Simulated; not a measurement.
Charge is removed step by step from the 7s down level of neutral americium, starting from [Rn] 5f7 7s(up 1, down 1). All-electron calculation, scalar-relativistic Kohn-Sham, BLYP, spin-polarised, spherical densities, finite nucleus; open shells are filled with parallel spins first (spin-orbit coupling, left out, can overturn this in heavy ions); Fermi nuclear charge, rms radius 5.9048 fm. Program: a radial shooting solver on a logarithmic mesh with Libxc functionals.

| removed (e) | E - E(0) (eV) | eigenvalue (eV) | E minus straight line (eV) |
|---|---|---|---|
| 0 | 0.000 | -3.526 | 0.000 |
| 0.125 | 0.477 | -4.105 | -0.265 |
| 0.25 | 1.026 | -4.696 | -0.457 |
| 0.375 | 1.650 | -5.297 | -0.575 |
| 0.5 | 2.350 | -5.910 | -0.617 |
| 0.625 | 3.127 | -6.533 | -0.581 |
| 0.75 | 3.983 | -7.167 | -0.467 |
| 0.875 | 4.918 | -7.811 | -0.274 |
| 1 | 5.933 | -8.421 | 0.000 |

Removing the whole electron costs 5.933 eV by Delta-SCF, against 3.526 eV from minus the eigenvalue at the starting occupation. Slater's transition state (half an electron removed) gives 5.910 eV. Integrating minus the eigenvalue over the occupation (Janak's theorem) gives 5.937 eV. In this scalar-relativistic scheme the density is built from large components alone, so the theorem holds only approximately. The mean slope of the eigenvalue, de/dn, is 4.89 eV per electron. Ionisation energy of Am in the NIST Atomic Spectra Database: 5.974 eV (measured).

Run times: 9 timed runs behind this took 0.33 to 0.36 s of wall time each (median 0.35 s), on one thread (processor not recorded).
